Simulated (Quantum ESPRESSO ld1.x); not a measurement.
Values are calculated unless marked as measured or tabulated.
Task: Cm LXX, configuration [Ar] 3d9. Level of theory: Dirac Kohn-Sham, revPBE, spin-unpolarised, spherical densities, point nucleus; open shells fill j = l - 1/2 first (ld1.x of Quantum ESPRESSO 7.5). Some entries of the table are withheld. Estimate them.

orbital,occ.,eigenvalue (hartree),<r^2> (bohr^2)
1s1/2,2,-4904.99,0.0002308
2s1/2,2,-1070.33,(1)
2p1/2,2,-1040.18,0.002291
2p3/2,4,-864.563,0.003435
3s1/2,2,(2),0.02085
3p1/2,2,-378.302,0.01855
3p3/2,4,-334.947,0.02386
3d3/2,4,-316.152,(3)
3d5/2,5,-307.353,(4)

Result: 
(1) 2s1/2 <r^2> (bohr^2): 0.003358
(2) 3s1/2 eigenvalue (hartree): -391.245
(3) 3d3/2 <r^2> (bohr^2): 0.01757
(4) 3d5/2 <r^2> (bohr^2): 0.01894

The run behind this took 0.77 s of wall time on one thread (processor not recorded).
